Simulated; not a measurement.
Rn59+, 27 electrons, occupied as [Ar] 3d9.

Calculated with a radial shooting solver on a logarithmic mesh with Libxc functionals: scalar-relativistic Kohn-Sham, BLYP, spin-polarised, spherical densities, finite nucleus; open shells are filled with parallel spins first (spin-orbit coupling, left out, can overturn this in heavy ions); Fermi nuclear charge, rms radius 5.6915 fm.

Energy parts (hartree):
| part | energy |
|---|---|
| total | -20526.5848 |
| kinetic | 23891.9380 |
| electron-nucleus | -47282.7440 |
| Hartree | 3145.3682 |
| exchange-correlation | -281.1470 |

Orbitals (lengths in bohr, moments of r in powers of bohr; r(max) is where P^2 peaks):
| orbital | occ. | eigenvalue (hartree) | r(max) |
|---|---|---|---|
| 1s up | 1 | -3758.119 | 0.009127 |
| 1s down | 1 | -3758.116 | 0.009127 |
| 2s up | 1 | -792.7470 | 0.05335 |
| 2s down | 1 | -792.5697 | 0.05334 |
| 2p up | 3 | -693.0477 | 0.04480 |
| 2p down | 3 | -692.8996 | 0.04480 |
| 3s up | 1 | -286.3112 | 0.1487 |
| 3s down | 1 | -286.0998 | 0.1487 |
| 3p up | 3 | -257.7520 | 0.1491 |
| 3p down | 3 | -257.5440 | 0.1492 |
| 3d up | 5 | -232.0999 | 0.1207 |
| 3d down | 4 | -231.8429 | 0.1208 |

The highest occupied level is 3d down at -6308.8 eV. For comparison, the ionisation energy in NIST's Atomic Spectra Database is 6318 eV (theoretical). In exact Kohn-Sham theory the highest level is minus the ionisation energy, but local and semilocal functionals leave it too shallow, through self-interaction and a potential that decays too fast; potentials with the right tail come closer. Summed over all electrons, <r^2> = 0.4900 bohr^2, which gives a Langevin (diamagnetic) susceptibility term of -0.388 x 10^-6 cm^3/mol. Spin moment in Bohr magnetons: 1. The spin density at the nucleus is -38.95 e/bohr^3 (1s -5.80, 2s -91.90, 3s 58.75).

Time and hardware: the calculation behind this took 0.13 s of wall time on one thread (processor not recorded).
